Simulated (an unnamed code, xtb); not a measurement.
One start relaxed at several levels (xtb for GFN2-xTB, else the unnamed code in def2-TZVP; the unnamed code runs restricted): Zn(Et)(OH), ligands placed rigidly round Zn1: bent 120, second arrangement.

```xyz
10

Zn     0.1704     0.0575    -1.6450
C      0.5736    -0.5660     0.2272
C     -0.6331    -0.5185     1.1565
H      1.3459     0.0997     0.6128
H      0.9869    -1.5713     0.2341
H     -1.4216    -1.1905     0.8244
H     -1.0422     0.4892     1.2308
H     -0.3322    -0.8281     2.1610
O      0.3594     1.7336    -2.0620
H     -0.0070     2.2945    -2.7397
```
Charge 0, spin multiplicity 1.

Bonds are judged by distance (1.2 times the sum of covalent radii, 1.32 for bridging hydrogen, 1.5 where pieces are held stiffly; atoms across a flat four-ring of two O, N, S or halogen bridges, and doubly bridged s-block atoms, are not joined).

```
level     first stationary point  lowering from it (kcal/mol)         final structure  point group  C–C bonds (Å)  C–Zn bonds (Å)  O–Zn bonds (Å)  lowest mode (cm⁻¹)  rough cost (core-s, shared machine)
--------  ----------------------  ---------------------------  ----------------------  -----------  -------------  --------------  --------------  ------------------  -----------------------------------
GFN2-xTB                 minimum                          0.0  same bonds, bent, 141°           Cs          1.523           2.015           1.738                  30                                    -
PBE                      minimum                          0.0      same bonds, linear           C1          1.535           1.940           1.798                  52                                  300
PBE0                     minimum                          0.0      same bonds, linear           C1              ?               ?               ?                  53                                  500
```

Estimate the withheld PBE0 entries.


- PBE0, C–C bonds (Å): 1.527
- PBE0, C–Zn bonds (Å): 1.935
- PBE0, O–Zn bonds (Å): 1.782
